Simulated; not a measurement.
The astatine anion At-, [Rn], held by a Watson sphere: a shell of charge +1 at radius R that stands for the Madelung well of a crystal (potential energy -1/R inside, -1/r outside, in hartree with lengths in bohr). Calculated with a radial shooting solver on a logarithmic mesh with Libxc functionals: scalar-relativistic Kohn-Sham, LDA (Slater exchange, Perdew-Wang correlation), spin-polarised, spherical densities, finite nucleus; Fermi nuclear charge, rms radius of each element as measured or else 0.836 A^(1/3) + 0.57 fm. Response by self-consistent Sternheimer equations with the Hartree and adiabatic LDA kernel, the relativistic mass of each level held fixed and spin-orbit coupling left out. The sphere does not respond.

R (bohr)  e(5d) (eV)  e(6s) (eV)  e(6p) (eV)  <r> 6p (bohr)  sum of <r^2> (bohr^2)  X-ray form factor at sin(theta)/lambda = 0.3 1/angstrom  alpha (bohr^3)
3.56         -38.442     -18.766      -6.541          2.734                  88.68                                                   63.674           54.86
3.99         -38.094     -18.344      -6.139          2.769                  90.22                                                   63.685           60.34
4.27         -37.873     -18.089      -5.887          2.787                  91.06                                                   63.689           63.82
5.36         -37.077     -17.224      -5.007          2.833                  93.39                                                   63.695           75.80
5.7          -36.854     -16.992      -4.769          2.841                  93.87                                                   63.696           78.90
5.81         -36.785     -16.920      -4.696          2.843                  94.00                                                   63.696           79.83
6.05         -36.639     -16.770      -4.543          2.848                  94.27                                                   63.697           81.75
6.3          -36.493     -16.621      -4.392          2.852                  94.50                                                   63.697           83.59
6.49         -36.388     -16.514      -4.282          2.855                  94.66                                                   63.697           84.87

Timing: 9 timed runs behind this took 0.55 to 0.63 s of wall time each (median 0.58 s), on one thread (processor not recorded).
